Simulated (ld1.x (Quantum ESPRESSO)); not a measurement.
# BLYP ultrasoft dataset for radium (Ra), scalar-relativistic all-electron reference.

| Property | Result |
| --- | --- |
| Element | Ra |
| Generator | ld1.x (Quantum ESPRESSO) 7.5 |
| Type | ultrasoft |
| Functional | BLYP |
| Relativity | scalar-relativistic |
| Frozen core | [Xe] 4f14 5d10 6s2 |
| Valence charge | 8 |
| Reference configuration | 6p6 6d0 7s1 7p1 |
| Partial waves | 7s (bound): rcut 3.15, rcutus 4.25 bohr; 7s channel at 0.6 Ry: rcut 3.15, rcutus 4.25 bohr; 6p (bound): rcut 3.70, rcutus 4.30 bohr; 7p (bound): rcut 3.70, rcutus 4.30 bohr; 6d (bound, empty): rcut 3.50, rcutus 4.50 bohr; 6d channel at 1.8 Ry: rcut 3.50, rcutus 4.50 bohr |
| Local potential | all-electron potential smoothed inside 4.30 bohr (lloc = -1) |
| Core correction | Bessel-smoothed model core inside 2.80 bohr |
| Augmentation charge | PSQ, inside the norm-conserving radii |

All-electron outer shells of the reference configuration (BLYP, scalar-relativistic, ld1.x):

```json
{"shell": "5d", "level (eV)": "-70.27", "outermost node (bohr)": "0.46", "outermost maximum (bohr)": "0.88"}
{"shell": "6s", "level (eV)": "-36.13", "outermost node (bohr)": "0.86", "outermost maximum (bohr)": "1.51"}
{"shell": "6p", "level (eV)": "-17.67", "outermost node (bohr)": "0.98", "outermost maximum (bohr)": "1.84"}
{"shell": "7s", "level (eV)": "-3.93", "outermost node (bohr)": "1.99", "outermost maximum (bohr)": "3.95"}
{"shell": "6d", "level (eV)": "-2.08", "outermost node (bohr)": "1.22", "outermost maximum (bohr)": "2.92"}
{"shell": "7p", "level (eV)": "-1.43", "outermost node (bohr)": "2.54", "outermost maximum (bohr)": "5.60"}
```

Problem. Is a potential produced?

Solution. No. ld1.x (Quantum ESPRESSO) 7.5 stopped with "chargeps: negative rho": the pseudo-density turned negative during the self-consistent test, most likely because a state had been found with a wrong node count and its wave set to zero before. Before that it printed "Warning: n=1, l=0 expected 0 nodes, found 1".

Time and hardware: the run behind this lasted 0.53 s of wall time on one thread (processor not recorded).
